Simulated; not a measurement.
Np X, configuration [Hg] 5f1 6p3 (the NIST ground configuration).

All-electron calculation, scalar-relativistic Kohn-Sham, PBEsol, spin-unpolarised, spherical densities, finite nucleus; Fermi nuclear charge, rms radius 5.7436 fm. Program: a radial shooting solver on a logarithmic mesh with Libxc functionals.

Energy parts (Ry):
| part | energy |
|---|---|
| total | -57444.9889 |
| kinetic | 67770.8168 |
| electron-nucleus | -144820.8042 |
| Hartree | 20543.5798 |
| exchange-correlation | -938.5812 |

Orbitals (lengths in bohr, moments of r in powers of bohr; r(max) is where P^2 peaks):
orbital	occ.	eigenvalue (Ry)	r(max)	<r^2>	<1/r>
1s	2	-8754.872	0.007975	0.0002542	124.9
2s	2	-1651.790	0.04753	0.003791	29.46
2p	6	-1370.001	0.04071	0.003406	24.49
3s	2	-425.7830	0.1346	0.02427	10.85
3p	6	-347.7222	0.1376	0.02612	9.456
3d	10	-280.8381	0.1125	0.02177	8.764
4s	2	-116.2848	0.2995	0.1118	4.743
4p	6	-90.76827	0.3205	0.1307	4.164
4d	10	-65.39816	0.3234	0.1424	3.762
4f	14	-38.65689	0.2801	0.1406	3.422
5s	2	-33.24392	0.6196	0.4724	2.157
5p	6	-25.23094	0.6879	0.5965	1.866
5d	10	-16.81622	0.7725	0.8021	1.571
6s	2	-11.96442	1.263	1.932	1.010
6p	3	-9.57471	1.447	2.544	0.8664
5f	1	-8.89869	0.9494	1.405	1.160
6d	0	-6.97992	1.743	3.727	0.7119
7s	0	-6.03162	2.379	6.251	0.5576

The highest occupied level is 5f at -121.07 eV. The electron density at the nucleus is 7.457e+06 e/bohr^3 (large components only). Summed over all electrons, <r^2> = 30.30 bohr^2, which gives a Langevin (diamagnetic) susceptibility term of -24 x 10^-6 cm^3/mol. For comparison, the ionisation energy in NIST's Atomic Spectra Database is 136 eV (theoretical). In exact Kohn-Sham theory the highest level is minus the ionisation energy; the functional's error, spin-orbit coupling or QED terms that a run lacks, the filling of open shells and the uncertainty of a tabulated value can all part the two. The density falls to 0.001 e/bohr^3 at r = 2.84 bohr.

Beside tabulated values, note that spin-unpolarised runs miss the spin-polarisation part of the exchange energy of open shells, and scalar-relativistic runs lack spin-orbit coupling.

The run behind this took 0.25 s on one thread (processor not recorded).
